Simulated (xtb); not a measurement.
Here is a job for xtb.
```
$ xtb mol.xyz --gfn 2 --uhf 1 --opt --json

# file mol.xyz
8

S     -0.00426082     0.01335767     1.14805323
C      0.01929047     1.29020021    -0.06753540
C     -0.01728820    -1.19482996    -0.08588622
C      0.01570540     0.73094110    -1.26843948
C     -0.00465609    -0.66848623    -1.33994694
H      0.03310944     2.31060780     0.24930890
H     -0.03364272    -2.22856990     0.19962805
H     -0.00960313    -1.24271139    -2.24694036
```

Problem. Give the dipole moment at the level xtb with GFN2-xTB.

Solution. 0.64 D

Problem. Give the total energy at the end of the optimisation at the level GFN2-xTB.

Solution. -13.2060 Eh
